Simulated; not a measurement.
A made-up structure of CH$_{3}$BNS (charge -1), singlet:

| atom | x (Å) | y (Å) | z (Å) |
| --- | --- | --- | --- |
| C1 | -0.3902 | 1.1358 | 0.3638 |
| N2 | 0.5343 | 0.3522 | 0.0555 |
| B3 | 0.5065 | -1.0170 | -0.4268 |
| S4 | 0.2470 | -2.4151 | 0.5909 |
| H5 | 0.0636 | -1.2146 | 0.6160 |
| H6 | -0.1764 | 2.1444 | 0.7473 |
| H7 | 0.7385 | -1.0739 | -1.6227 |

It is relaxed with PBE-D4/def2-SVPD and then PBE0-D4/def2-TZVPD. Atoms count as bonded within 1.22 times the sum of their covalent radii (H–H: 0.88 Å). The end point is not checked to be a true minimum.

Problem. Does its bonding change? (Judge from chemistry; the calculation decides.)

Solution. The calculation gives: Yes. Formed: none; broken: B3–H5.

Where it ends: The first stage lowers the energy by 3.50 eV in 17 steps. It ends as CH₃BNS ([CH][N][BH][SH]), total charge -1:
| atom | x (Å) | y (Å) | z (Å) |
| --- | --- | --- | --- |
| C1 | -0.4662 | 1.4572 | 0.1672 |
| N2 | 0.1044 | 0.3923 | -0.1855 |
| B3 | 0.5623 | -0.7998 | -0.6066 |
| S4 | 0.3256 | -2.3835 | 0.3898 |
| H5 | -0.3908 | -1.8496 | 1.3919 |
| H6 | 0.2326 | 2.0671 | 0.8095 |
| H7 | 1.1553 | -0.9718 | -1.6422 |

Labels in which every atom is bracketed show which atoms are joined, not bond orders.

For scale, one of the runs: PBE0-D4/def2-TZVPD relaxation, 184 basis functions, launched by `dft run in.yaml --threads 2 --pin off --events-out ev --progress --plain --max-ram 4352MiB`. The run took about 34 s on 2 CPU threads of an Arm Neoverse V2 (shared host).
